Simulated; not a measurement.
Input (B3LYP-D3(BJ)/def2-TZVP):

Input:
```yaml
crystal:
  periodic: [false, false, false]
  atoms:
    - {symbol: Si, position_ang: [-0.11768637, -0.23258415, -0.42092870]}
    - {symbol: Cl, position_ang: [2.20991103, 0.08069754, 0.41486555]}
    - {symbol: Cl, position_ang: [-2.14588497, 0.04289548, 0.01045670]}
    - {symbol: H, position_ang: [0.45605235, 0.93973109, 0.48026969]}
    - {symbol: H, position_ang: [0.10311367, 0.21536551, -1.81774620]}
basis:
  gaussian:
    orbitals: def2-TZVP
hamiltonian:
  xc: b3lyp
  dispersion: d3bj
magnetization: {spin_polarized: true, initial_magnetization: 2}
phonons: {temperatures: {t_min: 298.15, t_max: 298.15, t_step: 100}}
```

Output:

```
WARN dft: RAYON_NUM_THREADS=1 ignored (pool sized by the plan → 1); use --threads N
Functional definition: B3LYP
integrals: 0.05 GiB planned
875 factors; their error is unknown
mean field: 0.59 GiB planned
mean field evaluation 1: about -32955.7137 eV, gradient 9.1e0 eV
mean field evaluation 2: about -32956.0647 eV, gradient 6.7e0 eV
mean field evaluation 4: about -32956.2612 eV, gradient 7.1e-1 eV
mean field evaluation 8: about -32956.3499 eV, gradient 2.7e-2 eV
mean field evaluation 16: about -32956.3499 eV, gradient 1.0e-4 eV
mean field -32956.34987527 eV, -1211.1235193000 hartree, gradient 4.7e-5 eV, S^2 2.005502; 0 other end points of the search recorded, 0 dependent functions left out
the calculation of the forces begins
reference -32956.35012229 eV, -1211.1235283777 hartree; 26, 24 occupied and 97, 99 virtual orbitals, 875 factors
these checks for a lower state are left out or cut short: stability, starts, cluster_reference, orbital_swaps, neighbouring_geometries, increment
integrals: 0.05 GiB planned
875 factors; their error is unknown
mean field: 0.59 GiB planned
mean field -32956.34990050 eV, -1211.1235202269 hartree, gradient 2.7e-6 eV, S^2 2.005508; 0 other end points of the search recorded, 0 dependent functions left out
the calculation of the forces begins
reference -32956.35014753 eV, -1211.1235293053 hartree; 26, 24 occupied and 97, 99 virtual orbitals, 875 factors
these checks for a lower state are left out or cut short: stability, starts, cluster_reference, orbital_swaps, neighbouring_geometries, increment
integrals: 0.05 GiB planned
875 factors; their error is unknown
mean field: 0.59 GiB planned
mean field -32956.34975483 eV, -1211.1235148738 hartree, gradient 3.0e-6 eV, S^2 2.005496; 0 other end points of the search recorded, 0 dependent functions left out
the calculation of the forces begins
reference -32956.35000183 eV, -1211.1235239510 hartree; 26, 24 occupied and 97, 99 virtual orbitals, 875 factors
these checks for a lower state are left out or cut short: stability, starts, cluster_reference, orbital_swaps, neighbouring_geometries, increment
integrals: 0.05 GiB planned
875 factors; their error is unknown
mean field: 0.59 GiB planned
mean field evaluation 32: about -32956.3499 eV, gradient 6.5e-2 eV
mean field -32956.34989270 eV, -1211.1235199406 hartree, gradient 2.2e-6 eV, S^2 2.005496; 0 other end points of the search recorded, 0 dependent functions left out
the calculation of the forces begins
reference -32956.35013976 eV, -1211.1235290196 hartree; 26, 24 occupied and 97, 99 virtual orbitals, 875 factors
these checks for a lower state are left out or cut short: stability, starts, cluster_reference, orbital_swaps, neighbouring_geometries, increment
integrals: 0.05 GiB planned
875 factors; their error is unknown
mean field: 0.59 GiB planned
mean field -32956.34978541 eV, -1211.1235159975 hartree, gradient 2.4e-6 eV, S^2 2.005508; 0 other end points of the search recorded, 0 dependent functions left out
the calculation of the forces begins
reference -32956.35003239 eV, -1211.1235250741 hartree; 26, 24 occupied and 97, 99 virtual orbitals, 875 factors
these checks for a lower state are left out or cut short: stability, starts, cluster_reference, orbital_swaps, neighbouring_geometries, increment
integrals: 0.05 GiB planned
875 factors; their error is unknown
mean field: 0.59 GiB planned
mean field -32956.34983606 eV, -1211.1235178590 hartree, gradient 2.4e-6 eV, S^2 2.005504; 0 other end points of the search recorded, 0 dependent functions left out
the calculation of the forces begins
reference -32956.35008306 eV, -1211.1235269359 hartree; 26, 24 occupied and 97, 99 virtual orbitals, 875 factors
these checks for a lower state are left out or cut short: stability, starts, cluster_reference, orbital_swaps, neighbouring_geometries, increment
[...]
mean field: 0.59 GiB planned
mean field -32956.34987865 eV, -1211.1235194242 hartree, gradient 1.9e-6 eV, S^2 2.005500; 0 other end points of the search recorded, 0 dependent functions left out
the calculation of the forces begins
reference -32956.35012568 eV, -1211.1235285025 hartree; 26, 24 occupied and 97, 99 virtual orbitals, 875 factors
these checks for a lower state are left out or cut short: stability, starts, cluster_reference, orbital_swaps, neighbouring_geometries, increment
integrals: 0.05 GiB planned
875 factors; their error is unknown
mean field: 0.59 GiB planned
mean field -32956.34987692 eV, -1211.1235193606 hartree, gradient 1.7e-6 eV, S^2 2.005503; 0 other end points of the search recorded, 0 dependent functions left out
the calculation of the forces begins
reference -32956.35012396 eV, -1211.1235284391 hartree; 26, 24 occupied and 97, 99 virtual orbitals, 875 factors
these checks for a lower state are left out or cut short: stability, starts, cluster_reference, orbital_swaps, neighbouring_geometries, increment
integrals: 0.05 GiB planned
875 factors; their error is unknown
mean field: 0.59 GiB planned
mean field -32956.34986428 eV, -1211.1235188961 hartree, gradient 1.8e-6 eV, S^2 2.005501; 0 other end points of the search recorded, 0 dependent functions left out
the calculation of the forces begins
reference -32956.35011128 eV, -1211.1235279732 hartree; 26, 24 occupied and 97, 99 virtual orbitals, 875 factors
these checks for a lower state are left out or cut short: stability, starts, cluster_reference, orbital_swaps, neighbouring_geometries, increment
integrals: 0.05 GiB planned
875 factors; their error is unknown
mean field: 0.59 GiB planned
mean field evaluation 128: about -32956.3499 eV, gradient 3.7e-2 eV
mean field -32956.34986404 eV, -1211.1235188871 hartree, gradient 2.2e-6 eV, S^2 2.005493; 0 other end points of the search recorded, 0 dependent functions left out
the calculation of the forces begins
reference -32956.35011105 eV, -1211.1235279646 hartree; 26, 24 occupied and 97, 99 virtual orbitals, 875 factors
these checks for a lower state are left out or cut short: stability, starts, cluster_reference, orbital_swaps, neighbouring_geometries, increment
integrals: 0.05 GiB planned
875 factors; their error is unknown
mean field: 0.59 GiB planned
mean field -32956.34986892 eV, -1211.1235190665 hartree, gradient 1.8e-6 eV, S^2 2.005511; 0 other end points of the search recorded, 0 dependent functions left out
the calculation of the forces begins
reference -32956.35011594 eV, -1211.1235281445 hartree; 26, 24 occupied and 97, 99 virtual orbitals, 875 factors
these checks for a lower state are left out or cut short: stability, starts, cluster_reference, orbital_swaps, neighbouring_geometries, increment
integrals: 0.05 GiB planned
875 factors; their error is unknown
mean field: 0.59 GiB planned
mean field -32956.34981847 eV, -1211.1235172126 hartree, gradient 1.2e-6 eV, S^2 2.005507; 0 other end points of the search recorded, 0 dependent functions left out
the calculation of the forces begins
reference -32956.35006551 eV, -1211.1235262910 hartree; 26, 24 occupied and 97, 99 virtual orbitals, 875 factors
these checks for a lower state are left out or cut short: stability, starts, cluster_reference, orbital_swaps, neighbouring_geometries, increment
integrals: 0.05 GiB planned
875 factors; their error is unknown
mean field: 0.59 GiB planned
mean field -32956.34989509 eV, -1211.1235200283 hartree, gradient 2.4e-6 eV, S^2 2.005497; 0 other end points of the search recorded, 0 dependent functions left out
the calculation of the forces begins
reference -32956.35014209 eV, -1211.1235291055 hartree; 26, 24 occupied and 97, 99 virtual orbitals, 875 factors
these checks for a lower state are left out or cut short: stability, starts, cluster_reference, orbital_swaps, neighbouring_geometries, increment
integrals: 0.05 GiB planned
875 factors; their error is unknown
mean field: 0.59 GiB planned
mean field -32956.34983420 eV, -1211.1235177906 hartree, gradient 8.3e-7 eV, S^2 2.005503; 0 other end points of the search recorded, 0 dependent functions left out
the calculation of the forces begins
reference -32956.35008123 eV, -1211.1235268689 hartree; 26, 24 occupied and 97, 99 virtual orbitals, 875 factors
these checks for a lower state are left out or cut short: stability, starts, cluster_reference, orbital_swaps, neighbouring_geometries, increment
integrals: 0.05 GiB planned
875 factors; their error is unknown
mean field: 0.59 GiB planned
mean field evaluation 160: about -32956.3499 eV, gradient 4.9e-5 eV
mean field -32956.34989064 eV, -1211.1235198649 hartree, gradient 2.3e-6 eV, S^2 2.005501; 0 other end points of the search recorded, 0 dependent functions left out
the calculation of the forces begins
reference -32956.35013765 eV, -1211.1235289421 hartree; 26, 24 occupied and 97, 99 virtual orbitals, 875 factors
these checks for a lower state are left out or cut short: stability, starts, cluster_reference, orbital_swaps, neighbouring_geometries, increment
integrals: 0.05 GiB planned
875 factors; their error is unknown
mean field: 0.59 GiB planned
mean field -32956.34986534 eV, -1211.1235189350 hartree, gradient 2.1e-6 eV, S^2 2.005501; 0 other end points of the search recorded, 0 dependent functions left out
the calculation of the forces begins
reference -32956.35011236 eV, -1211.1235280130 hartree; 26, 24 occupied and 97, 99 virtual orbitals, 875 factors
these checks for a lower state are left out or cut short: stability, starts, cluster_reference, orbital_swaps, neighbouring_geometries, increment
integrals: 0.05 GiB planned
875 factors; their error is unknown
mean field: 0.59 GiB planned
mean field -32956.34987066 eV, -1211.1235191305 hartree, gradient 1.9e-6 eV, S^2 2.005503; 0 other end points of the search recorded, 0 dependent functions left out
the calculation of the forces begins
reference -32956.35011768 eV, -1211.1235282082 hartree; 26, 24 occupied and 97, 99 virtual orbitals, 875 factors
these checks for a lower state are left out or cut short: stability, starts, cluster_reference, orbital_swaps, neighbouring_geometries, increment
integrals: 0.05 GiB planned
875 factors; their error is unknown
mean field: 0.59 GiB planned
mean field -32956.34986302 eV, -1211.1235188499 hartree, gradient 2.7e-6 eV, S^2 2.005504; 0 other end points of the search recorded, 0 dependent functions left out
the calculation of the forces begins
reference -32956.35011003 eV, -1211.1235279270 hartree; 26, 24 occupied and 97, 99 virtual orbitals, 875 factors
these checks for a lower state are left out or cut short: stability, starts, cluster_reference, orbital_swaps, neighbouring_geometries, increment
integrals: 0.05 GiB planned
875 factors; their error is unknown
mean field: 0.59 GiB planned
mean field -32956.34987178 eV, -1211.1235191715 hartree, gradient 2.6e-6 eV, S^2 2.005500; 0 other end points of the search recorded, 0 dependent functions left out
the calculation of the forces begins
reference -32956.35011881 eV, -1211.1235282499 hartree; 26, 24 occupied and 97, 99 virtual orbitals, 875 factors
these checks for a lower state are left out or cut short: stability, starts, cluster_reference, orbital_swaps, neighbouring_geometries, increment
integrals: 0.05 GiB planned
875 factors; their error is unknown
mean field: 0.59 GiB planned
mean field evaluation 192: about -32956.3498 eV, gradient 1.8e-6 eV
mean field -32956.34981602 eV, -1211.1235171224 hartree, gradient 1.8e-6 eV, S^2 2.005499; 0 other end points of the search recorded, 0 dependent functions left out
the calculation of the forces begins
reference -32956.35006302 eV, -1211.1235261994 hartree; 26, 24 occupied and 97, 99 virtual orbitals, 875 factors
these checks for a lower state are left out or cut short: stability, starts, cluster_reference, orbital_swaps, neighbouring_geometries, increment
integrals: 0.05 GiB planned
875 factors; their error is unknown
mean field: 0.59 GiB planned
mean field -32956.34983757 eV, -1211.1235179145 hartree, gradient 1.8e-6 eV, S^2 2.005505; 0 other end points of the search recorded, 0 dependent functions left out
the calculation of the forces begins
reference -32956.35008461 eV, -1211.1235269930 hartree; 26, 24 occupied and 97, 99 virtual orbitals, 875 factors
Total energy: -32956.56478691 eV, -1211.1314171570 hartree
Atom 0 at    -0.117686    -0.232584    -0.420929 Å, force     0.001519    -0.000551     0.000942 eV/Å
Atom 1 at     2.209911     0.080698     0.414866 Å, force    -0.000261     0.000117     0.000068 eV/Å
Atom 2 at    -2.145885     0.042895     0.010457 Å, force    -0.001712     0.000227     0.000475 eV/Å
Atom 3 at     0.456052     0.939731     0.480270 Å, force     0.000098    -0.000390    -0.000659 eV/Å
Atom 4 at     0.103114     0.215366    -1.817746 Å, force     0.000356     0.000597    -0.000826 eV/Å
Dipole moment:    -0.019160    -0.019133    -0.114625 e Å
Vibrations: 91.32 126.43 257.56 470.90 703.56 743.16 811.10 1662.25 2194.96 cm⁻¹, zero-point energy 0.437741 eV
```
